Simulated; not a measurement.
```yaml
crystal:
  periodic: [false, false, false]
  atoms:
    - {symbol: D, position_ang: [1.183199, -1.395841, -1.389475]}
    - {symbol: Ti, position_ang: [1.073307, 0.308219, -0.216533]}
    - {symbol: O, position_ang: [2.302659, 0.237667, 1.072373]}
    - {symbol: Cl, position_ang: [2.110656, 1.582799, -1.747559]}
    - {symbol: O, position_ang: [-0.458454, 1.571268, -0.209566]}
    - {symbol: C, position_ang: [-1.648776, 1.530982, 0.225330]}
    - {symbol: C, position_ang: [-2.216133, 0.469521, 0.904715]}
    - {symbol: C, position_ang: [-1.446778, -0.653965, 1.199683]}
    - {symbol: O, position_ang: [-0.251695, -0.819961, 0.850141]}
    - {symbol: H, position_ang: [2.127694, -1.407300, -1.934444]}
    - {symbol: H, position_ang: [1.075218, -2.289442, -0.774659]}
    - {symbol: H, position_ang: [0.353855, -1.332332, -2.103532]}
    - {symbol: H, position_ang: [3.155720, 0.677023, 1.087769]}
    - {symbol: H, position_ang: [-2.248070, 2.429258, 0.043785]}
    - {symbol: H, position_ang: [-3.239571, 0.530028, 1.245089]}
    - {symbol: H, position_ang: [-1.895833, -1.460623, 1.791280]}
basis:
  gaussian: {orbitals: ANO-RCC-VTZP, final_grid: {core_spheres: 8, valence_spheres: 7, degree: 23}}
total_charge: 1
magnetization: {spin_polarized: true, initial_magnetization: 1}
hamiltonian: {xc: {name: PBEsol}, dispersion: d4}
output: {forces: true}
```

```sh
$ dft run in.yaml --threads 4 --pin off --events-out ev --progress --plain --max-ram 66560MiB --backend cpu
```

Shortened log:

```
Error: YAML parse error: error: line 4 column 16: `D` is not an element symbol (H … Og, case-exact)
 --> <input>:4:16
2 |   periodic: [false, false, false]
3 |   atoms:
4 |     - {symbol: D, position_ang: [1.183199, -1.395841, -1.389475]}
5 |     - {symbol: Ti, position_ang: [1.073307, 0.308219, -0.216533]}
6 |     - {symbol: O, position_ang: [2.302659, 0.237667, 1.072373]}
```

Task: What is wrong with this run?

Result: An element symbol is wrong. The input was rejected before any iteration.
